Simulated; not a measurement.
The numbers below are computed, except where a source is named.
Exchange energies: the exact (Fock) value of the Kohn-Sham orbitals and density-functional approximations, as 100 (|E| - |E exact|)/|E exact|, negative where the magnitude is too small. Species: B3+ [He]; Ac+ [Rn] 7s2; Si3+ [Ne] 3s1. Code: a radial shooting solver on a logarithmic mesh with Libxc functionals. Model: non-relativistic Kohn-Sham, PBE, spin-polarised, spherical densities, point nucleus. Every spin shell is full or empty, so the densities are truly spherical. Functionals are evaluated on that one density, not self-consistently.

functional,B3+,Ac+,Si3+
exact (hartree),-2.88981,-408.185,-19.4788
LDA,-14.05,-3.67,-8.44
B88,-0.51,+0.02,+0.01
PBE,-1.70,-0.37,-0.57
PBEsol,-6.04,-1.76,-3.66
revPBE,-0.23,-0.30,-0.08
RPBE,0.00,-0.27,+0.08
PW91,-1.40,+0.01,-0.16
SOGGA,-6.26,-1.77,-3.71
TPSS,+0.19,-0.49,+0.28
revTPSS,+0.16,-0.93,-0.36
SCAN,+0.20,0.00,+0.30

Cost: 3 timed runs behind this needed 0.11 to 0.46 s of wall time each, on one thread (processor not recorded).
